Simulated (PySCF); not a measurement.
C3H9B, triplet, geometry from GFN2-xTB (a higher spin typed on purpose: for a closed-shell molecule this is an excited state). Base run: PySCF with HF/STO-3G.

The PySCF input:
```python
from pyscf import gto, scf

mol = gto.M(
    atom='''
B     0.05650358    0.39417268    0.34215853
C     1.41954857   -0.13518450   -0.48372115
H     1.23896787   -1.03247355   -1.07187377
H     2.08937162   -0.36474791    0.33933365
H     1.85126810    0.63004949   -1.11693327
C    -0.56583753   -0.64972355    1.37286759
H    -0.79811715   -1.61888125    0.91410609
H    -1.49285218   -0.28887489    1.82201511
H     0.10206547   -0.85538698    2.21126460
C    -0.85670585    0.67333727   -1.03925510
H    -1.79304235    1.01427906   -0.60819344
H    -1.02816575   -0.22719148   -1.62518173
H    -0.43404466    1.44178876   -1.67467795
''',
    basis='sto-3g',
    spin=2,
    verbose=3,
)

mf = scf.UHF(mol)
mf.kernel()
mf.analyze()
```

Variants of this job, named by their change:

```
change                                                           ΔE vs base (eV)   <S^2>  SCF cycles  dipole (D)
---------------------------------------------------------------  ---------------  ------  ----------  ----------
base                                                                        0.00   2.011          11        1.64
charge = 2; multiplicity = 3                                               20.74   2.013          14           -
charge = 1; multiplicity = 4                                                8.29   3.759          13           -
charge = 1; multiplicity = 2                                                4.23   0.770          12           -
charge = -1; multiplicity = 2                                               0.64   0.757          11           -
reference = restricted open-shell                                           0.09   2.000           8        1.68
charge = 0; multiplicity = 5                                               13.35   6.014          14        1.14
charge = 2; multiplicity = 3; reference = restricted open-shell            20.86   2.000          12           -
charge = 0; multiplicity = 1                                               -3.10   0.000           8        1.12
charge = 0; multiplicity = 7                                               34.70  12.008          50        0.89
charge = 1; multiplicity = 2; reference = restricted open-shell             4.34   0.750           9           -
```

Open shells are given as the SCF converged; they aren't shown to be the lowest states, and a large step between rows can be another state.

All states are at the same geometry, so the differences are vertical. Another spin state of an ion may lie lower. Anions depend strongly on diffuse functions, and one that lies above the neutral species isn't bound at this level. A row whose <S^2> is well above S(S+1) is a mixture of spin states.
